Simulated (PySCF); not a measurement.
Unknown compound

Molecular formula: C$_{8}$H$_{16}$. Simulated spectra:

1H NMR (300 MHz, computed): δ 1.82 (m, 1H), 1.66 (m, 2H), 1.63 (m, 1H), 1.30 (m, 1H), 1.21 (m, 2H), 0.96 (d, 6H), 0.71 (m, 2H), 0.44 (m, 1H).

13C{1H} NMR (computed): δ 47.4 (CH2), 38.6 (CH2, 2C), 36.8 (CH, 2C), 30.6 (CH2), 25.5 (CH3, 2C).

How the numbers were obtained: σ from GIAO-PBE0/pcSseg-1, structure optimised with GFN2-xTB, in PySCF 2.14.0 with density-fitted response routines (a single conformation, no solvent model, rapidly exchanging positions averaged, non-relativistic).

Referencing at the same level of theory: 1H (σref 31.72) and 13C (σref 186.93) against TMS.

Deduce the structure.

Results:


1. Rings plus π bonds: 1 (1 ring in the answer).
2. 5 carbon signals for 8 carbons: some carbons are equivalent by symmetry or fast rotation.
3. Carbon types of the structure: 2 × CH, 4 × CH2, 2 × CH3, which accounts for all hydrogens.
4. δC 47.4, 38.6, 30.6: sp3 CH2 in a ring; aliphatic region, no heteroatom directly attached.
5. δC 36.8: sp3 CH in a ring; saturated and bonded to C and H only.
6. δC 25.5: methyl carbon; saturated and bonded to C and H only.
7. δH 1.82, 1.66, 1.63, 1.30, 0.71, 0.44: hydrogen on an sp3 CH2 in a ring; far from electronegative atoms and π systems.
8. δH 1.21: hydrogen on an sp3 CH in a ring; far from electronegative atoms and π systems.
9. δH 0.96: hydrogen on a methyl carbon; far from electronegative atoms and π systems.

Structure: `C[C@H]1CCC[C@@H](C)C1`.

This is the structure that produced the data.

Shifts are as computed. Against solution values, carbons near 30 ppm lie about +3 ppm off and those near 130 ppm about +5 ppm. Of 1211 compounds with measured shifts, 218 miss one by over three times the rms of a fit or turn the order of signals round; such compounds aren't used in these exercises. No couplings were computed; multiplicities are counted from neighbouring protons, with m where these are inequivalent, close in shift, in a saturated or five-membered ring or joined by F or P, and br s for small geminal =CH2 splittings.

Run time: the PBE0/pcSseg-1 NMR shielding run behind this (24 atoms in its input) needed 76 s of wall time on one thread (processor not recorded).
